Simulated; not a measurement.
Reactions of `C[Si](O)([AlH2])S`.

Calculated with an electronic-structure code (gas phase, PBE0-D4/def2-TZVP geometries, no zero-point term in ΔE). CCSD(T)/CBS adds triple-zeta CCSD(T) − MP2 to the extrapolated MP2 energy (def2 sets, frozen cores). This one scheme is used for every species, atoms too. DFT in def2-TZVPP. Open shells (•) are unrestricted, without spin–orbit coupling. Spin–orbit coupling would lower the free atoms: a little for Al, C, O, S, Si. One conformer a species, not always the lowest. Close contacts that the SMILES don't draw, and that count in the energies: S···Al 2.50 Å in `C[Si](O)([AlH2])S`; S···Al 2.49 Å in `O[SiH]([AlH2])S`.

```
                                                                              reaction  CCSD(T)/CBS(def2) (kJ/mol)
 `C[Si](O)([AlH2])S` + `C1O[SiH2][SiH2]1` → `[AlH2][CH]1O[SiH2][SiH2]1` + `C[SiH](O)S`                           3
     `C[Si](O)([AlH2])S` + `[F][Al]([F])[SH]` → `C[S][Al]([F])[F]` + `O[SiH]([AlH2])S`                           ?
`C[Si](O)([AlH2])S` + `[SiH3]C1N[SiH2]1` → `[AlH2][CH]1N[SiH2]1` + `C[Si](O)([SiH3])S`                           ?
                                    `C[Si](O)([AlH2])S` + H₂ → `C[SiH](O)S` + `[AlH3]`                         -14
                               `C[Si](O)([AlH2])S` + `BF` → `C[Si](O)(S)BF` + `[AlH3]`                          37
                                 `C[Si](O)([AlH2])S` → Al• + C• + 7 H• + O• + S• + Si•                        4012
                       `C[Si](O)([AlH2])S` + `[AlH3]` → `C[Si](O)([AlH2])[AlH2]` + H₂S                          96
                                         `C[Si](O)([AlH2])S` → `[OH][AlH2]` + `C[Si]S`                         133
                              `C[Si](O)([AlH2])S` + `NCS` → `CNCS` + `O[SiH]([AlH2])S`                           ?
                            `C[Si](O)([AlH2])S` + `CF` → `F[CH2][AlH2]` + `C[SiH](O)S`                          28
```

(1) Fill in the missing values. (Best estimate.)

Largest T1 diagnostic: 0.018, for Al•.

Answers

(1) Computed: `C[Si](O)([AlH2])S` + `[F][Al]([F])[SH]` → `C[S][Al]([F])[F]` + `O[SiH]([AlH2])S`: +72.5 kJ/mol; `C[Si](O)([AlH2])S` + `[SiH3]C1N[SiH2]1` → `[AlH2][CH]1N[SiH2]1` + `C[Si](O)([SiH3])S`: -1.6 kJ/mol; `C[Si](O)([AlH2])S` + `NCS` → `CNCS` + `O[SiH]([AlH2])S`: +80.1 kJ/mol.

Wall times of runs on species here (2 to 13 atoms): PBE0-D4/def2-TZVPP single point (22 runs), 0.05 to 7.5 s each on 2 to 4 threads, plus one NVIDIA H100 GPU for one of the runs; PBE0-D4/def2-TZVP relaxation (22 runs), 0.15 s to 2.8 min each on 2 to 4 threads, plus one NVIDIA H100 GPU for one of the runs; CCSD(T)/def2-TZVPP single point (22 runs), 0.1 s to 5.7 min each on 2 to 4 threads, plus one NVIDIA H100 GPU for one of the runs; PBE0-D4/def2-TZVP vibrational analysis (18 runs), 0.15 s to 4.4 min each on 2 to 4 threads. They ran on various AMD EPYC, Arm Neoverse and Intel Xeon processors (where recorded). Some hosts and some GPUs were shared, so the times are rough. The program was a development build.
